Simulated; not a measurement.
Input (CCSD(T)/STO-3G):

Input:
```yaml
crystal:
  periodic: [false, false, false]
  atoms:
    - {symbol: C, position_ang: [0.65621067, -0.39687436, -0.52853236]}
    - {symbol: O, position_ang: [1.45421775, -0.89632698, -1.19815755]}
    - {symbol: C, position_ang: [-0.22869355, 0.23702582, 0.34198040]}
    - {symbol: O, position_ang: [0.27629136, 0.80648481, 1.33365768]}
    - {symbol: C, position_ang: [-1.69940992, 0.18755114, 0.02569503]}
    - {symbol: H, position_ang: [-1.90612884, -0.36571321, -0.89199072]}
    - {symbol: H, position_ang: [-2.22863414, -0.28754463, 0.85369269]}
    - {symbol: H, position_ang: [-2.07795303, 1.20577954, -0.08056141]}
basis:
  gaussian:
    orbitals: STO-3G
magnetization: {spin_polarized: true, initial_magnetization: 1}
correlation: {method: ccsd_t, electrons: outside_noble_gas}
```

Output:

```
Functional definition: HF
integrals: 0.01 GiB planned
397 factors; integrals over basis functions are off by at most 4.7e-5 eV
mean field: 0.08 GiB planned
mean field evaluation 1: about -7109.6129 eV, gradient 3.1e1 eV
mean field evaluation 2: about -7109.7920 eV, gradient 3.1e1 eV
mean field evaluation 4: about -7116.4489 eV, gradient 3.9e0 eV
mean field evaluation 8: about -7117.2927 eV, gradient 3.6e-1 eV
mean field evaluation 16: about -7117.2968 eV, gradient 9.2e-7 eV
mean field evaluation 32: about -7114.6155 eV, gradient 1.9e-3 eV
mean field evaluation 64: about -7114.6877 eV, gradient 5.5e-1 eV
mean field evaluation 96: about -7114.6144 eV, gradient 3.4e-4 eV
mean field evaluation 128: about -7115.9962 eV, gradient 5.7e-4 eV
mean field evaluation 160: about -7115.5324 eV, gradient 7.3e-2 eV
mean field evaluation 192: about -7115.9984 eV, gradient 1.5e-1 eV
mean field evaluation 224: about -7113.5346 eV, gradient 1.8e1 eV
mean field evaluation 256: about -7115.3970 eV, gradient 1.8e-3 eV
mean field evaluation 288: about -7114.8113 eV, gradient 2.4e-2 eV
mean field evaluation 320: about -7112.5807 eV, gradient 2.3e-2 eV
mean field evaluation 352: about -7110.4079 eV, gradient 2.0e1 eV
mean field evaluation 384: about -7114.6000 eV, gradient 5.4e0 eV
mean field evaluation 416: about -7117.2955 eV, gradient 1.9e-1 eV
mean field evaluation 448: about -7104.7403 eV, gradient 1.7e1 eV
mean field evaluation 480: about -7108.4129 eV, gradient 1.0e1 eV
mean field evaluation 512: about -7117.2946 eV, gradient 1.8e-1 eV
mean field evaluation 544: about -7115.3970 eV, gradient 4.8e-4 eV
mean field evaluation 576: about -7115.3570 eV, gradient 7.2e-2 eV
mean field evaluation 608: about -7115.7577 eV, gradient 2.0e0 eV
mean field evaluation 640: about -7114.5470 eV, gradient 1.1e-3 eV
mean field evaluation 672: about -7114.6420 eV, gradient 1.3e1 eV
mean field evaluation 704: about -7117.2968 eV, gradient 1.7e-2 eV
mean field evaluation 736: about -7115.1413 eV, gradient 3.6e0 eV
mean field evaluation 768: about -7115.7461 eV, gradient 3.6e-2 eV
mean field evaluation 800: about -7114.3942 eV, gradient 1.9e-1 eV
mean field -7117.29683697 eV, -261.5558344815 hartree, gradient 8.3e-6 eV, S^2 0.970543; 19 other end points of the search recorded, 0 dependent functions left out
determinant -7117.29683697 eV, -261.5558344815 hartree, with singles and doubles -7125.38356109 eV, -261.8530161115 hartree
determinant -7115.99619582 eV, -261.5080368011 hartree, with singles and doubles -7123.99052768 eV, -261.8018230779 hartree
determinant -7115.74616869 eV, -261.4988484734 hartree, with singles and doubles -7124.00111028 eV, -261.8022119813 hartree
determinant -7115.53135674 eV, -261.4909542798 hartree, with singles and doubles -7123.35249735 eV, -261.7783758958 hartree
determinant -7115.39695707 eV, -261.4860151829 hartree, with singles and doubles -7124.07856923 eV, -261.8050585454 hartree
determinant -7115.35715335 eV, -261.4845524235 hartree, with singles and doubles -7123.39727483 eV, -261.7800214379 hartree
determinant -7114.81131981 eV, -261.4644934107 hartree, with singles and doubles -7121.50027458 eV, -261.7103079645 hartree
determinant -7114.61436539 eV, -261.4572554691 hartree, with singles and doubles -7121.30805147 eV, -261.7032438955 hartree
determinant -7114.54700156 eV, -261.4547798941 hartree, with singles and doubles -7121.10699468 eV, -261.6958551948 hartree
5 core orbitals not correlated
reference -7117.29683697 eV, -261.5558344815 hartree; 14, 13 occupied and 9, 10 virtual orbitals, 397 factors
second order -6.47332236 eV of doubles, -0.00000000 eV of singles
coupled cluster: 0.07 GiB planned
cycle   1  -8.08909442 eV  change   -2.4e-3 eV  update   4.3e-3
cycle   2  -8.09123077 eV  change   -2.1e-3 eV  update   3.3e-3
cycle   3  -8.09527971 eV  change   -4.0e-3 eV  update   2.3e-3
cycle   4  -8.09694319 eV  change   -1.7e-3 eV  update   6.9e-4
cycle   5  -8.09874689 eV  change   -1.8e-3 eV  update   3.0e-4
cycle   6  -8.09946924 eV  change   -7.2e-4 eV  update   1.0e-4
cycle   7  -8.09949968 eV  change   -3.0e-5 eV  update   4.9e-5
cycle   8  -8.09944053 eV  change    5.9e-5 eV  update   2.2e-5
cycle   9  -8.09941037 eV  change    3.0e-5 eV  update   8.6e-6
coupled cluster: 0.07 GiB planned
perturbative correction -0.25039339 eV, -0.0092017874 hartree
Total energy: -7125.64664073 eV, -261.8626841102 hartree
```

It need not be the lowest isomer of its formula.

The determinant is spin-contaminated: <S^2> is 0.97 against 0.75 for a pure state.
